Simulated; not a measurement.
C₂₂H₆₁O₂₀Sn₁₂⁺ (relaxed from a model of [(RSn)12O14(OH)6]2+, R = Et, whose bonding it doesn't keep). Charge 1, multiplicity 1. Geometry PBE-D4/def2-SVP, basis def2-SVP.

Cartesian coordinates in Å:
```
Sn -1.508 4.044 0.806
Sn -2.164 0.663 2.939
Sn -3.651 0.744 -0.155
Sn 0.494 -1.265 2.993
Sn -2.069 -1.147 -2.327
Sn 1.442 3.033 -0.643
Sn -0.832 1.889 -2.692
Sn 1.600 1.779 2.370
Sn -1.908 -1.969 0.856
Sn 1.068 -2.722 -0.597
Sn 1.766 -0.204 -2.766
Sn 3.246 -0.283 0.323
O -1.836 0.245 0.867
O -0.610 3.236 -1.120
O 0.545 3.194 1.280
O -0.010 0.784 3.269
O -1.631 -1.394 2.971
O -2.555 0.909 -2.042
O -3.378 -1.304 -0.669
O 2.190 -0.264 2.204
O 0.180 -2.399 1.299
O -0.357 -0.138 -3.115
O -0.965 -2.353 -1.079
O 1.301 1.852 -2.363
O 2.665 1.774 0.503
O 1.451 -0.644 -0.728
O -2.075 2.811 2.590
O -3.269 2.871 0.068
O -4.149 0.524 1.974
O 1.727 -2.397 -2.680
O 3.109 -2.465 0.213
O 3.744 -0.047 -1.800
C -2.883 0.900 4.982
C -4.193 1.670 5.104
C -5.675 1.011 -0.918
C -5.774 2.028 -2.052
C 1.163 -2.418 4.695
C 0.314 -3.675 4.876
C -2.956 -1.995 -4.106
C -2.905 -1.020 -5.283
C 2.611 4.814 -1.021
C 3.372 5.257 0.227
C -1.182 3.014 -4.507
C -0.192 4.167 -4.651
C 2.788 2.647 3.957
C 3.081 1.637 5.065
C -2.962 -3.813 1.302
C -3.407 -4.553 0.048
C 1.134 -4.891 -0.672
C 2.413 -5.443 -1.294
C 2.499 -0.041 -4.804
C 3.677 -0.963 -5.099
C 5.266 -0.162 1.115
C 5.518 -1.127 2.268
H -1.554 3.154 3.343
H -3.499 3.244 -0.807
H -4.885 1.052 2.340
H 1.269 -2.879 -3.393
H 3.357 -2.979 1.005
H 4.410 0.600 -2.096
H -2.955 -0.135 5.372
H -2.048 1.398 5.516
H -4.466 1.835 6.167
H -4.134 2.666 4.619
H -5.038 1.116 4.644
H -5.968 -0.009 -1.239
H -6.309 1.286 -0.050
H -6.801 2.062 -2.472
H -5.542 3.058 -1.706
H -5.081 1.786 -2.884
H 2.236 -2.633 4.520
H 1.099 -1.729 5.563
H 0.635 -4.239 5.777
H -0.760 -3.429 4.995
H 0.400 -4.359 4.008
H -2.403 -2.936 -4.307
H -3.990 -2.270 -3.815
H -3.352 -1.476 -6.191
H -3.468 -0.088 -5.071
H -1.863 -0.732 -5.529
H 3.280 4.565 -1.869
H 1.889 5.576 -1.378
H 3.968 6.171 0.023
H 2.685 5.489 1.066
H 4.073 4.473 0.579
H -1.109 2.276 -5.332
H -2.236 3.356 -4.459
H -0.375 4.730 -5.590
H -0.276 4.886 -3.811
H 0.857 3.808 -4.676
H 3.709 3.024 3.465
H 2.220 3.528 4.320
H 3.690 2.100 5.870
H 2.148 1.258 5.531
H 3.644 0.760 4.686
H -2.254 -4.389 1.931
H -3.811 -3.508 1.946
H -3.959 -5.481 0.308
H -4.077 -3.922 -0.569
H -2.546 -4.846 -0.588
H 0.993 -5.211 0.380
H 0.221 -5.183 -1.230
H 2.404 -6.553 -1.307
H 2.545 -5.096 -2.339
H 3.315 -5.119 -0.738
H 1.615 -0.256 -5.439
H 2.747 1.033 -4.932
H 4.021 -0.849 -6.148
H 4.541 -0.751 -4.437
H 3.415 -2.028 -4.944
H 5.939 -0.347 0.253
H 5.380 0.898 1.417
H 6.536 -0.990 2.690
H 4.791 -0.980 3.093
H 5.450 -2.185 1.941
```

| run | HOMO (eV) | LUMO (eV) |
| --- | --- | --- |
| A | -7.64 | -4.66 |
| B | -7.90 | -4.54 |
| C | -8.71 | -3.94 |
| D | -7.80 | -4.88 |

In the def2 sets Sn takes a core potential; there is no spin–orbit coupling. Single mean-field runs in def2-SVP are fitted with def2-universal-jkfit.

Question: The runs used LDA (SPW92), PBE, PBE0, r2SCAN. Estimate which is which.

Answer: A PBE (0 % exact exchange); B r2SCAN (0 % exact exchange); C PBE0 (25 % exact exchange); D LDA (SPW92) (0 % exact exchange). Exact exchange lowers occupied and raises empty levels; among semilocal functionals meta-GGAs tend to open the gap a little, and such runs are hard to tell apart. The gap grows from 2.92 eV (LDA (SPW92)) to 4.77 eV (PBE0).

Timing: 4 timed runs behind this (inputs of 115 atoms) took 8.5 to 23 s of wall time each, on one NVIDIA H100 GPU, with 11 threads of AMD EPYC 7R13. Of these: PBE-D4/def2-SVP single point, 11 s. Launch command: `dft run in.yaml --threads 11 --pin off --events-out ev --progress --plain --max-ram 174080MiB --backend cuda --devices 0, --max-vram 75GiB`. The hosts were shared with other jobs. The program was a development build.
